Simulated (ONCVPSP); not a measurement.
**Building the ONCV potential for thorium (PBE, scalar-relativistic).**

ONCVPSP 4.0.1 input, shortened (lines: element, Z, core and valence counts, functional; n l f; lmax; l rc ep ncon nbas qcut; lloc lpopt rc5 dvloc0; l nproj debl; icmod fcfact rcfact), PBE, scalar-relativistic:

```
  Th 90.00   13    5        4      upf
    1    0    2.00
    2    0    2.00
    2    1    6.00
    3    0    2.00
    3    1    6.00
    3    2   10.00
    4    0    2.00
    4    1    6.00
    4    2   10.00
    4    3   14.00
    5    0    2.00
    5    1    6.00
    5    2   10.00
    6    0    2.00
    6    1    6.00
    6    2    2.00
    7    0    1.00
    7    1    1.00
    3
    0    2.45    0.00    5    8    4.20
    1    3.10    0.00    4    9    5.30
    2    3.90    0.00    4    8    4.50
    3    3.45    0.04    5    9    3.60
    4    4    2.35    0.00
    0    2    1.10
    1    2    1.60
    2    2    0.60
    3    2    2.50
    3    5.00    1.75
```

In the f channel the program set the typed energies aside and used -0.187, 2.313 Ha.

All-electron outer shells of the reference configuration (PBE, scalar-relativistic, ld1.x):

| shell | level (eV) | outermost node (bohr) | outermost maximum (bohr) |
| --- | --- | --- | --- |
| 5d | -92.23 | 0.44 | 0.83 |
| 6s | -47.22 | 0.81 | 1.42 |
| 6p | -24.64 | 0.93 | 1.67 |
| 7s | -5.21 | 1.81 | 3.49 |
| 6d | -4.11 | 1.12 | 2.40 |
| 7p | -1.86 | 2.26 | 4.77 |

Question: Does the generator finish with these settings?

Answer: Yes, a potential is produced and its reference levels are reproduced.

Question: Estimate the cutoffs (Ha) at which the residual kinetic energy of the hardest occupied pseudo-wave falls to 1 and 0.1 mHa per electron.

Answer: 9.7 Ha and 25 Ha. The cutoffs count occupied waves only; projector 2 of the f channel, the hardest unoccupied one, needs 36 Ha at the loose tolerance.

Question: What does a ghost test show?

Answer: No bound ghost flagged but for a GHOST(-) flag that falls on a real empty level of the atom; no localised positive-energy state flagged.

Question: Tests: 6s2 6p6 6d2 7s2 7p0; 6s2 6p6 6d2 7s1 7p0; 6s2 6p6 6d2 7s0 7p0; 6s2 6p6 6d1 7s0 7p0. Which has the largest error in its energy relative to the reference configuration, and how large is it?

Answer: 6s2 6p6 6d1 7s0 7p0, with -144 meV (all-electron minus pseudo) on +34.63 eV.

The ONCVPSP run behind this took 8.8 s on one thread (processor not recorded).
